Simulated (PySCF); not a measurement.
## Trend along the halogens: MH cations

PBE0 with triple-zeta basis sets in PySCF, for the lowest determinant that a PBE0 search found; no spin–orbit coupling. De refers to high-spin ground-configuration atoms (the charge goes to the atom of lower measured ionisation energy or higher electron affinity, which is not always the lowest computed limit). A positive dipole points towards H; it is taken about the centre of mass and depends on that origin.

```
 M               basis  charged atom  state (unpaired electrons)  Re (Å)  ωe (cm⁻¹)  De (eV)  μ (D)
 F         def2-TZVPPD            H+               doublet (π ↑)   1.007       3052     3.64   2.57
Cl         def2-TZVPPD           Cl+               doublet (π ↑)   1.320       2670     4.84   1.72
Br  cc-pVTZ/cc-pVTZ-PP           Br+               doublet (π ↑)   1.456       2436     4.04   1.54
 I  cc-pVTZ/cc-pVTZ-PP            I+               doublet (π ↑)   1.640       2220     3.33   1.16
At  cc-pVTZ/cc-pVTZ-PP           At+               doublet (π ↑)   1.722       2104      n/a   0.83
```

The shortest bond is that of HF⁺ (1.007 Å), the longest that of HAt⁺ (1.722 Å).

The rows differ in basis set, which adds steps of its own.

Down a group the atoms grow and get heavier, so bonds lengthen and wavenumbers fall; this series shows no clear exception.

Spin–orbit coupling is left out, which matters for elements this heavy, above all for dissociation energies. For an ion De counts to the pair picked by the measured ionisation energies or electron affinities, which need not be the lowest pair at this level. States were picked by a PBE0 search and need not be the measured ground states.
